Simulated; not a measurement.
Co4+, configuration [Ne] 3s1 3p6 3d5 4s1 (not the ground configuration). All-electron calculation, Dirac Kohn-Sham, PBEsol, spin-unpolarised, spherical densities, finite nucleus; open shells are shared between the two j in proportion to 2j + 1; Fermi nuclear charge, rms radius 3.7875 fm. Program: a radial shooting solver on a logarithmic mesh with Libxc functionals.

Spin-orbit splittings of the eigenvalues, e(l+1/2) - e(l-1/2), with zeta = 2 splitting/(2l+1) and mean radii in bohr:

shell  occ.  splitting (eV)  zeta (eV)  <r> j=l-1/2  <r> j=l+1/2
2p        6           14.82      9.878       0.2228       0.2259
3p        6           2.033      1.355       0.7730       0.7811
3d        5          0.2677     0.1071       0.8355       0.8382
4p        0          0.3038     0.2025        2.157        2.173

Cost: the calculation behind this took 0.08 s of wall time on one thread (processor not recorded).
